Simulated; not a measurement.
Excited configurations of the bohrium ion Bh3+: one electron is placed in a higher orbital outside [Rn] 5f14 6d3. The ground configuration is [Rn] 5f14 6d4. Calculated with a radial shooting solver on a logarithmic mesh with Libxc functionals: Dirac Kohn-Sham, PBEsol, spin-unpolarised, spherical densities, point nucleus; open shells fill j = l - 1/2 first. Excitation = E - E(ground); binding = E(ion) - E, where the ion is the core of charge +4; n* = 4/sqrt(2 binding) in atomic units, and the quantum defect is n - n*.

| outer orbital | excitation (eV) | binding (eV) | quantum defect | eigenvalue (eV) |
|---|---|---|---|---|
| 6f5/2 | 22.585 | 14.698 | 2.152 | -12.122 |
| 7s1/2 | 0.966 | 36.318 | 4.552 | -31.962 |
| 7p1/2 | 8.440 | 28.844 | 4.253 | -25.084 |
| 7d3/2 | 20.745 | 16.539 | 3.372 | -14.403 |
| 7f5/2 | 27.672 | 9.612 | 2.241 | -8.328 |

The Delta-SCF ionisation energy is 37.284 eV (NIST Atomic Spectra Database: 37.3 eV, semi-empirical). Self-interaction in the functional shifts the binding energies and quantum defects, so they are the method's values and not measured ones. Spin polarisation and multiplet splitting are left out, so open shells lie too high by an amount that depends on their filling.

Beside tabulated values, note that spin-unpolarised runs miss the spin-polarisation part of the exchange energy of open shells.

Run times: 7 timed runs behind this needed 0.12 to 0.13 s of wall time each (median 0.12 s), on one thread (processor not recorded).
